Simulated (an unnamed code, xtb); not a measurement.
## Ligand exchange: MgCl2 + CH2BrCl → MgHCl + CHBrCl2

Species: MgCl2 `[Cl][Mg][Cl]`, singlet; CH2BrCl `ClCBr`, singlet; MgHCl `[MgH][Cl]`, singlet; CHBrCl2 (bromodichloromethane) `ClC(Cl)Br`, singlet. The partners trade Cl for H: Mg–Cl and C–H bonds give way to Mg–H and C–Cl.

Shapes, held fixed at every level: PBE0-D4/def2-TZVP. Programs: unnamed code, xtb 6.7.1. The zero-point and thermal change to 298 K, harmonic and unscaled (PBE0-D4/def2-TZVP), is -15.2 kJ/mol.

(1) Estimate ΔH(298 K) of this reaction.

Results:

(1) The highest level, CCSD(T)/def2-TZVPP, gives ΔH(298 K) = +260.6 kJ/mol; the levels span +39.5 to +293.7. GFN0-xTB strays far from the other rows. The column of differences is taken from that level and isn't an error. No measured value is set beside it here. Relativity is left out for Br unless named. Correlated rows may include outer-core shells of Br, Mg, which these sets cover unevenly.

| level | kind | ΔH(298 K) (kJ/mol) | less CCSD(T)/def2-TZVPP |
| --- | --- | --- | --- |
| GFN0-xTB | semi-empirical | +39.5 | -221.1 |
| HF/def2-TZVPP | Hartree–Fock | +293.7 | +33.1 |
| SPW92/def2-TZVPP | LDA | +233.0 | -27.6 |
| PBE-D4/def2-TZVPP | GGA | +242.8 | -17.8 |
| BHLYP-D4/def2-TZVPP | global hybrid | +271.7 | +11.1 |
| B2PLYP/def2-TZVPP | double hybrid | +265.4 | +4.8 |
| MP2/def2-SVP | perturbation theory | +274.4 | +13.8 |
| CCSD(T)/def2-TZVPP | coupled cluster or CI | +260.6 | 0.0 |

Cost: PBE0-D4/def2-TZVP vibrational analysis in the unnamed code (4 runs, 3 to 5 atoms), 3.8 to 32 s each on 2 to 4 threads. Each time covers all that its run computed. Some hosts were shared, and the unnamed code was a development build.
